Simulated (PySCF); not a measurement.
Predicted microwave data (PBE0-D3(BJ)/def2-SVP geometry optimisation, gas phase (PySCF 2.14.0)) for one isomer of C7H9N:

```
Rotational constants : A = 4690, B = 1037, C = 956.9 MHz
Dipole components    : |μa| = 2.36 D, |μb| = 1.98 D, |μc| = 1.98 D
Inertial defect      : -67.09 u·Å²
κ                    : -0.96
```

**Question.** Which structure is it? (One computed conformer of each.)
A. p-toluidine (`Cc1ccc(N)cc1`)
B. `[NH2:1][CH2:2][c:3]1[cH:4][cH:5][cH:6][cH:7][cH:8]1` with H–N1–C2–C3 58° and -57°, N1–C2–C3–C4 -88° (benzylamine)
C. `Cc1ccccc1N`
D. `[CH3:1][CH2:2][c:3]1[cH:4][cH:5][cH:6][cH:7][n:8]1` with C1–C2–C3–C4 -119°
E. `[CH2:1]=[CH:2]/[C:3]([CH3:4])=[CH:5]/[CH2:6][C:7]#[N:8]` with C1–C2–C3–C4 0°, C3–C5–C6–C7 -70°

**Answer.** E. It is C=C/C(C)=C/CC#N, a near-prolate asymmetric top, point group C1. The candidates at the same level (rigid rotor, commonest isotopes):

```json
{"SMILES": "Cc1ccccc1N", "A (MHz)": "3249", "B (MHz)": "2191", "C (MHz)": "1321", "μa (D)": "1.59", "μb (D)": "0.77", "μc (D)": "0.88", "Δ (u·Å²)": "-3.56", "point group": "–", "rotor": "asymmetric top"}
{"SMILES": "Cc1ccc(N)cc1", "A (MHz)": "5478", "B (MHz)": "1453", "C (MHz)": "1158", "μa (D)": "1.30", "μb (D)": "0.00", "μc (D)": "0.98", "Δ (u·Å²)": "-3.56", "point group": "Cs", "rotor": "asymmetric top"}
{"SMILES": "NCc1ccccc1", "A (MHz)": "4592", "B (MHz)": "1468", "C (MHz)": "1214", "μa (D)": "1.07", "μb (D)": "0.00", "μc (D)": "0.52", "Δ (u·Å²)": "-37.91", "point group": "Cs", "rotor": "asymmetric top"}
{"SMILES": "CCc1ccccn1", "A (MHz)": "4746", "B (MHz)": "1535", "C (MHz)": "1246", "μa (D)": "0.91", "μb (D)": "1.44", "μc (D)": "0.26", "Δ (u·Å²)": "-30.29", "point group": "C1", "rotor": "asymmetric top"}
{"SMILES": "C=C/C(C)=C/CC#N", "A (MHz)": "4690", "B (MHz)": "1037", "C (MHz)": "956.9", "μa (D)": "2.36", "μb (D)": "1.98", "μc (D)": "1.98", "Δ (u·Å²)": "-67.09", "point group": "C1", "rotor": "near-prolate asymmetric top"}
```

`Cc1ccccc1N` has B 111 % too high; `Cc1ccc(N)cc1` has B 40 % too high; `CCc1ccccn1` has B 48 % too high; `NCc1ccccc1` has B 42 % too high. No structure here is proved a minimum.

Time and hardware: 5 timed runs behind this (PBE0-D3(BJ)/def2-SVP geometry optimisation; inputs of 17 atoms) needed 36 s to 1.9 min of wall time each (median 54 s), on one thread (processor not recorded).
